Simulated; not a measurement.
Computed with an electronic-structure code on PBE0-D4/def2-TZVP structures; ΔE is electronic, products minus reactants. CCSD(T)/CBS adds triple-zeta CCSD(T) − MP2 to the extrapolated MP2 energy (def2 sets, frozen cores). This one scheme is used for every species. Functionals use def2-TZVPP. For Ga outer-core shells are correlated without core-valence functions, which leaves a few kJ/mol of doubt a bond. Scalar relativity is left out up to krypton. One conformer a species, not always the lowest. Close contacts that the SMILES don't draw, and that count in the energies: S···Al 2.50 Å in `[CH3][AlH][CH2]S`.

Consider the formal exchange of groups at the Al–C bond: `[CH3][AlH][CH2][GaH2]` + CH₃SH → `[CH3][AlH][CH2]S` + `[CH3][GaH2]`.

```json
{"level": "revPBE-D4", "ΔE (kJ/mol)": "-1.5"}
{"level": "BHLYP-D4", "ΔE (kJ/mol)": "8.8"}
{"level": "PBE", "ΔE (kJ/mol)": "0.1"}
{"level": "BLYP", "ΔE (kJ/mol)": "7.3"}
{"level": "r2SCAN", "ΔE (kJ/mol)": "-0.8"}
{"level": "HF/def2-SVP", "ΔE (kJ/mol)": "15.6"}
{"level": "CCSD/def2-SVP", "ΔE (kJ/mol)": "8.4"}
{"level": "CCSD(T)/def2-SVP", "ΔE (kJ/mol)": "6.9"}
```

Q: What does CCSD(T)/CBS give? (Best estimate.)

A: The calculation gave: +6.7 kJ/mol. The listed levels differ from it by -8.2, 2.1, -6.6, 0.6, -7.5, 8.9, 1.7, 0.2 kJ/mol.

Largest T1 diagnostic among the species: 0.012.

In def2-TZVPP, CCSD(T) changes the Hartree–Fock value by −11.1 kJ/mol (the triples alone add −2.4 kJ/mol) and MP2 changes it by −11.9 kJ/mol. Leaving LDA and LC-ωPBE aside and taking each functional with its dispersion term where it has one, the values spread over 10.3 kJ/mol, from revPBE-D4 to BHLYP-D4. LDA lies −4.9 kJ/mol from PBE without D4.

CCSD(T)/CBS has its own doubt, a few kJ/mol and more with outer-core shells, so smaller differences from it don't rank the levels.

Wall times of runs on species here (6 to 12 atoms): revPBE-D4/def2-TZVPP single point (4 runs), 0.3 to 3.5 s each on 2 to 4 threads; PBE0-D4/def2-TZVP vibrational analysis (4 runs), 7.5 s to 3.6 min each on 2 to 4 threads, plus one NVIDIA H100 GPU for one of the runs. They ran on various AMD EPYC, Arm Neoverse and Intel Xeon processors (where recorded). Some hosts and some GPUs were shared, so the times are rough. The program was a development build.
